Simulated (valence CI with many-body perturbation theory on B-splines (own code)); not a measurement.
## E1 line list for Md XCV

Calculated by valence CI with perturbative core correlation (CI+MBPT): five valence electrons over a frozen Dirac-Fock core [He], radial functions for each j: 11 s, 11 p, 10 d, 8 f, 5 g, 2 h, with the one-electron correlation potential Σ1, the two-electron term Σ2, the three-electron term Σ3, Breit, model QED; selected CI, second order for the rest, scaled by the run's own slope (own B-spline code, finite nucleus).

No measured spectrum was set against this ion. As an estimate, large intervals hold to a few tenths of a per cent, small ones and those within an open d or f shell to about a per cent. Among the levels kept, up to 7700 cm⁻¹ of a level comes from second order outside the variational space, and about a tenth of that is noise between levels of different J, which matters for small intervals.

Lines 51 to 100 of 600 in falling wavelength, among levels below 29753 eV, chosen from the strongest by gf and those to the six lowest levels. Wavelengths and rates use the calculated energies. Electric multipoles are in the length gauge, E1 and E2 with the static RPA response of the core. Weak lines are less certain than strong ones. Lines between different terms over intervals too small for the method are left out, as are lines whose strength nearly cancels. The highest levels of a list are the least certain.

Levels are named by their leading jj configuration (3d3/2^4 stands for four electrons in 3d with j = 3/2), which in mixed levels can hold well under half, so a name can repeat and another be missing. Letters in brackets count levels of one name in rising energy.

```csv
λ vac (nm),Upper,Lower,A (s⁻¹),log gf,Branch %
5.121,(2s^2 2p1/2^2 6p3/2) J=3/2,(2s^2 2p1/2^2 6s) J=1/2,1.32e+12,0.32,1.2
4.902,(2s 2p1/2 2p3/2^2 3p1/2) J=3/2 [d],(2s 2p1/2 2p3/2^2 3s) J=3/2 [c],1.86e+10,-1.57,0.0
4.853,(2s^2 2p1/2 2p3/2 3p1/2) J=3/2 [b],(2s^2 2p1/2 2p3/2 3s) J=5/2,4.12e+10,-1.24,0.2
4.823,(2s 2p1/2 2p3/2^2 3p1/2) J=1/2 [c],(2s 2p1/2 2p3/2^2 3s) J=3/2 [b],5.88e+10,-1.39,0.0
4.813,(2s 2p1/2 2p3/2^2 3p1/2) J=5/2 [b],(2s 2p1/2 2p3/2^2 3s) J=7/2,4.58e+10,-1.02,0.0
2.997,(2s^2 2p1/2^2 5d3/2) J=3/2,(2s^2 2p1/2^2 5p1/2) J=1/2,2.91e+12,0.19,0.6
2.955,(2s 2p1/2 2p3/2^2 3p1/2) J=7/2,(2s^2 2p3/2^2 3p1/2) J=5/2,2.52e+10,-1.58,0.0
2.916,(2s^2 2p1/2^2 5p3/2) J=3/2,(2s^2 2p1/2^2 5s) J=1/2,3.34e+12,0.23,2.3
2.475,(2s 2p1/2^2 2p3/2 3d5/2) J=9/2,(2s^2 2p1/2 2p3/2 3d5/2) J=9/2,2.66e+10,-1.61,1.4
2.469,(2s 2p1/2^2 2p3/2 3d3/2) J=7/2,(2s^2 2p1/2 2p3/2 3d3/2) J=5/2 [b],2.90e+10,-1.67,0.0
2.454,(2s 2p1/2^2 2p3/2 3d5/2) J=7/2 [a],(2s^2 2p1/2 2p3/2 3d5/2) J=7/2 [b],2.96e+10,-1.67,0.0
2.435,(2s 2p1/2^2 2p3/2 3d5/2) J=9/2,(2s^2 2p1/2 2p3/2 3d5/2) J=7/2 [a],2.14e+11,-0.72,11.6
2.430,(2s 2p1/2^2 2p3/2 3d5/2) J=7/2 [a],(2s^2 2p1/2 2p3/2 3d5/2) J=5/2 [b],1.34e+11,-1.02,0.0
2.368,(2s^2 2p1/2 2p3/2 3d5/2) J=5/2 [a],(2s^2 2p1/2 2p3/2 3p3/2) J=5/2 [b],1.24e+11,-1.20,0.0
2.355,(2s^2 2p1/2 2p3/2 3d5/2) J=3/2 [b],(2s^2 2p1/2 2p3/2 3p3/2) J=1/2 [b],3.02e+11,-1.00,0.0
2.353,(2s 2p1/2^2 2p3/2 3d5/2) J=5/2 [a],(2s^2 2p1/2 2p3/2 3d5/2) J=3/2 [a],9.02e+10,-1.35,0.0
2.344,(2s^2 2p1/2 2p3/2 3d5/2) J=1/2,(2s^2 2p1/2 2p3/2 3p3/2) J=1/2 [b],3.09e+11,-1.29,0.0
2.344,(2s^2 2p1/2 2p3/2 3d5/2) J=3/2 [a],(2s^2 2p1/2 2p3/2 3p3/2) J=3/2 [b],2.09e+11,-1.16,0.0
2.340,(2s^2 2p1/2 2p3/2 3d5/2) J=5/2 [a],(2s^2 2p1/2 2p3/2 3p3/2) J=3/2 [b],6.05e+10,-1.53,0.0
2.312,(2s 2p1/2 2p3/2^3) J=5/2,(2s^2 2p3/2^3) J=3/2,4.80e+10,-1.64,0.0
2.289,(2s 2p1/2^2 2p3/2 3d5/2) J=5/2 [a],(2s 2p1/2^2 2p3/2 3p3/2) J=5/2 [a],2.60e+11,-0.91,0.0
2.286,(2s 2p1/2^2 2p3/2 3d5/2) J=3/2 [b],(2s 2p1/2^2 2p3/2 3p3/2) J=1/2 [b],5.24e+11,-0.78,0.0
2.277,(2s^2 2p1/2 2p3/2 3d5/2) J=5/2 [b],(2s^2 2p1/2 2p3/2 3p3/2) J=5/2 [b],1.58e+11,-1.13,0.0
2.274,(2s 2p1/2^2 2p3/2 3d5/2) J=5/2 [b],(2s 2p1/2^2 2p3/2 3p3/2) J=3/2 [b],6.19e+11,-0.54,0.0
2.269,(2s 2p1/2^2 2p3/2 3d5/2) J=7/2 [a],(2s 2p1/2^2 2p3/2 3p3/2) J=5/2 [a],4.39e+11,-0.57,0.0
2.261,(2s 2p1/2^2 2p3/2 3d5/2) J=3/2 [a],(2s 2p1/2^2 2p3/2 3p3/2) J=1/2 [a],2.59e+11,-1.10,0.0
2.257,(2s^2 2p1/2 2p3/2 3d5/2) J=7/2 [b],(2s^2 2p1/2 2p3/2 3p3/2) J=5/2 [b],5.87e+11,-0.45,0.0
2.252,(2s^2 2p1/2 2p3/2 3d5/2) J=5/2 [b],(2s^2 2p1/2 2p3/2 3p3/2) J=3/2 [b],4.87e+11,-0.65,0.0
2.251,(2s 2p1/2^2 2p3/2 3d5/2) J=3/2 [b],(2s 2p1/2^2 2p3/2 3p3/2) J=3/2 [b],1.80e+11,-1.26,0.0
2.244,(2s 2p1/2^2 2p3/2 3d5/2) J=7/2 [b],(2s 2p1/2^2 2p3/2 3p3/2) J=5/2 [b],7.60e+11,-0.34,0.0
2.243,(2s^2 2p1/2^2 3d5/2) J=5/2,(2s^2 2p1/2^2 3p3/2) J=3/2,7.54e+11,-0.47,0.0
2.239,(2s 2p1/2^2 2p3/2 3d5/2) J=9/2,(2s 2p1/2^2 2p3/2 3p3/2) J=7/2,5.30e+11,-0.40,28.6
2.217,(2s^2 2p1/2 2p3/2 3d5/2) J=9/2,(2s^2 2p1/2 2p3/2 3p3/2) J=7/2,7.73e+11,-0.24,36.5
2.209,(2s 2p1/2^2 2p3/2 3d5/2) J=3/2 [a],(2s 2p1/2^2 2p3/2 3p3/2) J=5/2 [a],7.20e+10,-1.68,0.0
2.207,(2s^2 2p1/2 2p3/2 3d5/2) J=7/2 [a],(2s^2 2p1/2 2p3/2 3p3/2) J=5/2 [a],8.30e+11,-0.31,0.6
2.201,(2s 2p1/2^2 2p3/2^2) J=5/2,(2s^2 2p1/2 2p3/2^2) J=5/2,4.46e+10,-1.71,0.1
2.184,(2s 2p1/2^2 2p3/2 3d5/2) J=5/2 [a],(2s 2p1/2^2 2p3/2 3p3/2) J=3/2 [a],3.90e+11,-0.78,0.0
2.167,(2s^2 2p1/2 2p3/2 3d5/2) J=5/2 [a],(2s^2 2p1/2 2p3/2 3p3/2) J=3/2 [a],5.30e+11,-0.65,0.0
2.160,(2s 2p1/2^2 2p3/2 3d5/2) J=5/2 [b],(2s 2p1/2^2 2p3/2 3p3/2) J=5/2 [b],1.36e+11,-1.24,0.0
2.154,(2s^2 2p1/2 2p3/2 3d5/2) J=3/2 [a],(2s^2 2p1/2 2p3/2 3p3/2) J=1/2 [a],5.16e+11,-0.84,0.0
2.153,(2s 2p1/2^2 2p3/2 3d5/2) J=1/2,(2s 2p1/2^2 2p3/2 3p3/2) J=1/2 [a],6.27e+11,-1.06,0.0
2.134,(2s 2p1/2^2 2p3/2^2) J=5/2,(2s^2 2p1/2 2p3/2^2) J=3/2,5.80e+10,-1.62,0.1
2.111,(2s 2p1/2^2 2p3/2 3d5/2) J=3/2 [a],(2s 2p1/2^2 2p3/2 3p3/2) J=3/2 [a],4.84e+11,-0.89,0.0
2.084,(2s 2p1/2^2 2p3/2 3d5/2) J=7/2 [a],(2s 2p1/2^2 2p3/2 3p3/2) J=7/2,1.92e+11,-1.00,0.0
2.080,(2s^2 2p1/2 2p3/2 3d5/2) J=7/2 [b],(2s^2 2p1/2 2p3/2 3p3/2) J=7/2,1.97e+11,-0.99,0.0
2.060,(2s^2 2p1/2 2p3/2 3d5/2) J=5/2 [b],(2s^2 2p1/2 2p3/2 3p3/2) J=5/2 [a],7.48e+10,-1.54,0.0
2.016,(2s 2p1/2^2 2p3/2 3d5/2) J=1/2,(2s 2p1/2^2 2p3/2 3p3/2) J=3/2 [a],1.97e+11,-1.62,0.0
2.014,(2s^2 2p1/2 2p3/2 3d5/2) J=3/2 [b],(2s^2 2p1/2 2p3/2 3p3/2) J=3/2 [a],4.13e+11,-1.00,0.0
2.011,(2s 2p1/2^2 2p3/2 3p3/2) J=1/2 [b],(2s^2 2p1/2 2p3/2 3p3/2) J=1/2 [b],1.97e+11,-1.62,0.0
1.992,(2s^2 2p1/2 2p3/2 3d5/2) J=1/2,(2s^2 2p1/2 2p3/2 3p3/2) J=1/2 [a],2.39e+11,-1.55,0.0
```

A run of the calculation behind this needed 2 min of wall time on one thread of Arm Neoverse V1. The host was shared with other jobs, which can slow a run.
